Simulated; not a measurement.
Species: Po. Configuration: [Hg] 6p3 7p1 (not the ground configuration). Method: scalar-relativistic Kohn-Sham, PBE, spin-polarised, spherical densities, finite nucleus; open shells are filled with parallel spins first (spin-orbit coupling, left out, can overturn this in heavy ions); Fermi nuclear charge, rms radius 5.5628 fm; computed with a radial shooting solver on a logarithmic mesh with Libxc functionals.

X-ray form factor f0, the Fourier transform of the density (f0(0) = 84):

sin(theta)/lambda (1/angstrom),f0 (electrons)
0.05,82.057
0.1,78.914
0.15,75.084
0.2,70.934
0.25,66.905
0.3,63.112
0.4,56.260
0.5,50.337
0.6,45.300
0.8,37.378
1,31.292
1.25,25.269
1.5,20.784
2,15.632

Timing: the calculation behind this needed 0.47 s of wall time on one thread (processor not recorded).
